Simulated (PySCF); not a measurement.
HCo(CO)4, C₄HCoO₄ (singlet state).
Atom-mapped SMILES: `[H][Co:3](<-[C-:2]#[O+:1])(<-[C-:4]#[O+:5])(<-[C-:6]#[O+:7])<-[C-:8]#[O+:9]` (hydrogens: H10 on Co3)

Geometry (PBE0-D3(BJ)/def2-TZVP, Å), atoms numbered from 1 in this order:
```xyz
10
C4HCoO4 angstrom
O     -0.3988    2.7182   -0.7043
C     -0.2384    1.6332   -0.4219
Co     0.0179   -0.0841    0.0202
C      0.8790    0.1506    1.5634
O      1.4309    0.2398    2.5513
C     -1.6836   -0.6124    0.0998
O     -2.7475   -1.0018    0.1656
C      0.9715   -0.5937   -1.3978
O      1.5805   -0.9751   -2.2763
H      0.2378   -1.4959    0.3787
```

Computed at PBE0/pcSseg-2 (PySCF, non-relativistic), with Q(17O) = −0.0256 b, Q(59Co) = 0.42 b: O1, 17O (I = 5/2): χzz = 2.112 MHz, η = 0.008; Co3, 59Co (I = 7/2): χzz = 142.2 MHz, η = 0.019; O5, 17O (I = 5/2): χzz = 2.049 MHz, η = 0.467.

**Question.** Find the zero-field quadrupole resonance frequencies of 17O at O1.

**Answer.** From the eigenvalues of H = χ/[4I(2I − 1)] × [3Iz² − I(I + 1) + η(Ix² − Iy²)], steps between neighbouring levels, labelled as for η = 0: ±1/2↔±3/2 0.317 MHz, ±3/2↔±5/2 0.634 MHz (oxygen bonded to C).

**Question.** Find the zero-field quadrupole resonance frequencies of 59Co at Co3.

**Answer.** From the eigenvalues of H = χ/[4I(2I − 1)] × [3Iz² − I(I + 1) + η(Ix² − Iy²)], steps between neighbouring levels, labelled as for η = 0: ±1/2↔±3/2 10.17 MHz, ±3/2↔±5/2 20.31 MHz, ±5/2↔±7/2 30.47 MHz (cobalt bonded to 4 C and H).

**Question.** Where would the pure quadrupole (NQR) lines of 17O at O5 fall for the rigid, isolated species?

**Answer.** From the eigenvalues of H = χ/[4I(2I − 1)] × [3Iz² − I(I + 1) + η(Ix² − Iy²)], steps between neighbouring levels, labelled as for η = 0: ±1/2↔±3/2 0.373 MHz, ±3/2↔±5/2 0.591 MHz (oxygen bonded to C).

In a crystal, neighbours and librations shift these lines. Geometry: PBE0-D3(BJ)/def2-TZVP; no solvent, vibrations or thermal averaging. Field gradients at transition-metal nuclei can change strongly with the functional.

These values come from a run that also computed NMR shieldings. On AMD EPYC 9R45, one thread, shared host with 96 logical CPUs at a one-minute load of 28, this took 1.9 min of wall time and 1.7 GiB of memory at its peak.
The closed-shell solution of the metal species wasn't tested for stability.
